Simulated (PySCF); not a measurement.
From computed data to an observable: oscillator strength and radiative lifetime

B(Cl)3(OH2) (BCl3H2O), SMILES ClB(Cl)Cl.O (of its parts, which are bonded in the computed structure), neutral, multiplicity 1.

The structure is a stationary point at ωB97X-D3(BJ)/def2-SVP. The structure was generated by enumeration; whether it is a known compound was not checked.

TDA-B3LYP/def2-SVPD in PySCF 2.14.0 puts the first singlet state with f over 0.02 at 7.14 eV (vertical), with the transition dipole (-0.003, -0.369, 0.000) in atomic units.

Problem. Find the oscillator strength, the wavelength and the radiative lifetime that this transition would have in vacuum if emission retraced absorption.

Solution. 
|μ|² = 0.1362 au, so |μ| = 0.94 D. ΔE = 7.14/27.211 = 0.2624 hartree. f = (2/3) ΔE |μ|² = 0.024 (the program prints 0.024).
λ = 1239.84/7.14 = 174 nm; ν = 57588 cm⁻¹.
Einstein's coefficient A = 0.6670 ν² f s⁻¹ (ν in cm⁻¹) = 5.3e7 s⁻¹, so τ = 1/A = 19 ns. This state is S4; the lower singlets have f = 0.000, 0.003, 0.006. The figure is the radiative limit of this one transition; relaxation, internal conversion, crossing to triplets and a medium change what is measured.
